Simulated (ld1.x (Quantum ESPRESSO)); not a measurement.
# Pseudopotential generation for Fr: PAW, PBE, scalar-relativistic.

francium, PAW, made with ld1.x (Quantum ESPRESSO) 7.5 (PBE, scalar-relativistic). Core [Xe] 4f14 5d10, reference 6s2 6p6 6d0 7s0.75 7p0 (charge +0.25). Waves: 6s (bound): rcut 2.40, rcutus 3.00 bohr; 7s (bound): rcut 2.40, rcutus 3.00 bohr; 6p (bound): rcut 3.20, rcutus 3.45 bohr; 7p (bound, empty): rcut 3.20, rcutus 3.45 bohr; 6d (bound, empty): rcut 3.25, rcutus 4.35 bohr; 6d channel at 4.5 Ry: rcut 3.25, rcutus 4.35 bohr. Local part: all-electron potential smoothed inside 2.65 bohr (lloc = -1). Core correction: Bessel-smoothed model core inside 2.25 bohr. Augmentation charge: BESSEL, radius 2.45 bohr.

All-electron outer shells of the reference configuration (PBE, scalar-relativistic, ld1.x):

```json
{"shell": "5p", "level (eV)": "-144.74", "outermost node (bohr)": "0.44", "outermost maximum (bohr)": "0.79"}
{"shell": "5d", "level (eV)": "-58.82", "outermost node (bohr)": "0.47", "outermost maximum (bohr)": "0.90"}
{"shell": "6s", "level (eV)": "-29.65", "outermost node (bohr)": "0.88", "outermost maximum (bohr)": "1.58"}
{"shell": "6p", "level (eV)": "-13.39", "outermost node (bohr)": "1.01", "outermost maximum (bohr)": "1.93"}
{"shell": "7s", "level (eV)": "-3.06", "outermost node (bohr)": "2.12", "outermost maximum (bohr)": "4.47"}
{"shell": "7p", "level (eV)": "-1.28", "outermost node (bohr)": "2.79", "outermost maximum (bohr)": "6.66"}
{"shell": "6d", "level (eV)": "-1.05", "outermost node (bohr)": "1.28", "outermost maximum (bohr)": "3.89"}
```

What the tests gave:

* Largest excitation error: -8.1 meV (all-electron minus pseudo) for 6s1 6p6 6d0 7s1 7p0, out of 7 test configurations
* Lowest eigenvalue of the overlap operator: -0.07 (p channel); it is negative, so in a basis up to 400 Ry S is not positive definite and the file is unfit for use

The ghost test of this file was not conclusive. Its overlap operator is not positive definite in a basis up to 400 Ry (lowest eigenvalue p -0.07), so the file is unfit for use: the generalised eigenproblem breaks down once the basis is large enough, and its test numbers describe a broken file.

Generation and tests took about 3.2 s on one core of a shared server CPU.
